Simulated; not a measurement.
**Question.** Name a neutral molecule of C, N, S, Si and H with size of the dipole moment (B3LYP/def2-TZVPP) between 0.80 and 1.10 D and HOMO–LUMO gap (ωB97M-V/def2-TZVPP) between 10.95 and 11.25 eV (PBE0-D4/def2-TZVP geometry).

**Answer.** `S[SiH]1CN1` (1.09 D, 11.03 eV); `C[SiH](S)N[SiH3]` (1.07 D, 11.23 eV). Other molecules can fit too; these were computed, each in one conformer that needn't be the lowest.

B3LYP here is the variant with VWN-RPA as its local correlation; programs differ in this.

Wall-clock time of a run on species here: PBE0-D4/def2-TZVP vibrational analysis, 3.2 min. It ran on 2 threads of Intel Xeon Platinum 8259CL. Shared host; development build.
